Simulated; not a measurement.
Coupled-cluster run, `CO[Si](N)([SiH3])Cl`.

```yaml
crystal:
  periodic: [false, false, false]
  atoms:
    - {symbol: C, position_ang: [-1.634706, 0.569643, -1.607517]}
    - {symbol: O, position_ang: [-0.879748, 0.735608, -0.423243]}
    - {symbol: Si, position_ang: [0.088289, -0.401314, 0.230739]}
    - {symbol: N, position_ang: [1.219798, -0.989633, -0.901346]}
    - {symbol: Si, position_ang: [0.934282, 0.579852, 2.170255]}
    - {symbol: Cl, position_ang: [-1.002708, -2.087553, 0.737964]}
    - {symbol: H, position_ang: [-1.962130, 1.555310, -1.940393]}
    - {symbol: H, position_ang: [-2.515045, -0.050915, -1.417380]}
    - {symbol: H, position_ang: [-1.037990, 0.104330, -2.397632]}
    - {symbol: H, position_ang: [1.422309, -1.972319, -0.970050]}
    - {symbol: H, position_ang: [1.965793, -0.414418, -1.256143]}
    - {symbol: H, position_ang: [1.735152, -0.426110, 2.918213]}
    - {symbol: H, position_ang: [-0.159664, 1.079546, 3.043094]}
    - {symbol: H, position_ang: [1.826358, 1.717974, 1.813448]}
basis:
  gaussian: {orbitals: def2-TZVPP}
correlation: {method: ccsd_t}
```

```sh
$ dft run in.yaml --threads 2 --pin off --events-out ev --progress --plain --max-ram 20480MiB --backend cuda --devices 0, --max-vram 18GiB
```

Log, shortened:

```
Functional definition: HF
1928 factors; integrals over basis functions are off by at most 1.0e-3 eV
mean field evaluation 1: about -32905.4571 eV, gradient 4.6e1 eV
mean field evaluation 2: about -32905.8214 eV, gradient 4.6e1 eV
mean field evaluation 4: about -32910.5511 eV, gradient 4.6e0 eV
mean field evaluation 8: about -32910.6401 eV, gradient 3.6e-1 eV
mean field evaluation 16: about -32910.6407 eV, gradient 2.5e-6 eV
mean field -32910.64067251 eV, -1209.4437370814 hartree, gradient 2.5e-6 eV, S^2 0.000000; 0 other end points of the search recorded, 0 dependent functions left out
18 core orbitals not correlated: weight in the atoms' cores, before any rotation towards them, 1.000 or more for the frozen orbitals, at most 0.000 for the correlated occupied ones
reference -32910.64067251 eV, -1209.4437370814 hartree; 19, 19 occupied and 294, 294 virtual orbitals, 1928 factors
second order -28.77014869 eV of doubles, -0.00000000 eV of singles
cycle   1  -29.70328023 eV  change   -9.3e-1 eV  update   1.1e-1
cycle   2  -30.41982231 eV  change   -7.2e-1 eV  update   3.3e-2
cycle   3  -30.56547277 eV  change   -1.5e-1 eV  update   1.7e-2
cycle   4  -30.55125729 eV  change    1.4e-2 eV  update   4.1e-3
cycle   5  -30.54949321 eV  change    1.8e-3 eV  update   1.9e-3
cycle   6  -30.55006789 eV  change   -5.7e-4 eV  update   5.5e-4
cycle   7  -30.54971070 eV  change    3.6e-4 eV  update   2.1e-4
cycle   8  -30.54966988 eV  change    4.1e-5 eV  update   6.2e-5
cycle   9  -30.54969855 eV  change   -2.9e-5 eV  update   2.4e-5
perturbative correction -1.18377140 eV, -0.0435027967 hartree
Total energy: -32942.37414247 eV, -1210.6099205925 hartree
```

Run time 7 s (2 threads of an AMD EPYC 7R13 on a shared host and a share of an NVIDIA H100 80 GB); peak host memory 0.84 GiB.

The correlation energy is -31.733 eV, 3.7 % of it from (T); the T1 diagnostic reads 0.0115.
